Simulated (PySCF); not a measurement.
Distorted geometries of [Cm(H2O)4]3+

[Cm(H2O)4]3+ (octet). PySCF 2.14.0, UKS PBE0, Cm Stuttgart RSC 1997 with ECP60, O def2-SVP, H def2-SVP; non-relativistic Hamiltonian with scalar-relativistic core potentials where named; density fitting; no spin-orbit coupling. Relaxed geometry:

```xyz
13

Cm   -0.0001    0.0000    0.0000
O     1.3700    1.3686    1.3041
H     2.1769    1.1183    1.8060
H     1.2809    2.3334    1.4689
O    -1.3701   -1.3041    1.3686
H    -1.2808   -1.4691    2.3335
H    -2.1768   -1.8062    1.1183
O     1.3700   -1.3686   -1.3041
H     1.2809   -2.3334   -1.4689
H     2.1769   -1.1183   -1.8060
O    -1.3701    1.3041   -1.3686
H    -2.1768    1.8062   -1.1183
H    -1.2808    1.4691   -2.3335
```

Order these distorted geometries by energy above the relaxed one, lowest first.
A.
```xyz
13

Cm   -0.0025   -0.0399   -0.0435
O     1.3861    1.3753    1.3243
H     2.1322    1.0617    1.7907
H     1.2638    2.4006    1.4979
O    -1.3705   -1.2867    1.3666
H    -1.2675   -1.4629    2.3168
H    -2.2362   -1.7742    1.1421
O     1.3926   -1.3977   -1.2837
H     1.2789   -2.3332   -1.4205
H     2.1661   -1.1330   -1.8370
O    -1.3150    1.2567   -1.3861
H    -2.2088    1.8145   -1.1005
H    -1.2193    1.5186   -2.3670
```
B.
```xyz
13

Cm    0.0712   -0.0513    0.4612
O     1.4194    1.3267    1.1083
H     2.4020    0.9987    1.7175
H     1.2329    2.4198    1.5832
O    -1.2802   -1.3268    1.2016
H    -1.3098   -1.2795    2.3907
H    -2.0732   -1.8160    0.9566
O     1.3540   -1.3515   -1.3344
H     1.1807   -2.0441   -1.6913
H     2.2975   -1.2496   -1.6093
O    -1.4854    1.3643   -1.1195
H    -2.3955    1.5892   -1.0942
H    -1.4136    1.4200   -2.5704
```
C.
```xyz
13

Cm    0.0378   -0.0230    0.0029
O     1.3644    1.3686    1.3125
H     2.2171    1.1040    1.8189
H     1.2197    2.3439    1.5038
O    -1.3528   -1.2718    1.3732
H    -1.2526   -1.4456    2.3329
H    -2.1778   -1.8120    1.0724
O     1.3448   -1.3289   -1.3335
H     1.2439   -2.2787   -1.4578
H     2.1679   -1.1605   -1.7678
O    -1.3472    1.2745   -1.3882
H    -2.1770    1.7970   -1.1167
H    -1.2881    1.4327   -2.3525
```

C (0.22 eV), A (0.51 eV), B (7.75 eV).

Which forces (eV/Å) act in the one that lies 7.75 eV up?


```
Cm    0.50   0.88  -7.11
O     5.81   5.64   6.78
H    -3.56   1.69  -2.48
H     1.02  -4.04  -2.02
O    -2.71  -2.07   7.78
H    -0.47  -0.86  -4.45
H    -1.04  -0.89  -0.15
O     4.34  14.62   7.81
H    -4.43 -14.66  -7.36
H    -0.34   0.51   0.30
O     3.10  -1.28  -5.01
H    -2.13   0.61   0.44
H    -0.07  -0.14   5.48
```
Forces carry noise of the integration grid, about 0.01 to 0.03 eV/Å.

No frequency check is given that shows the relaxed geometry to be a minimum. Open shells may have lower solutions than the one found.

Cost: 4 timed runs behind this (inputs of 13 atoms) needed 18 s to 7.4 min of wall time each, on 4 threads of Intel Xeon Platinum 8259CL (Skylake/Cascade Lake). The hosts were shared with other jobs.
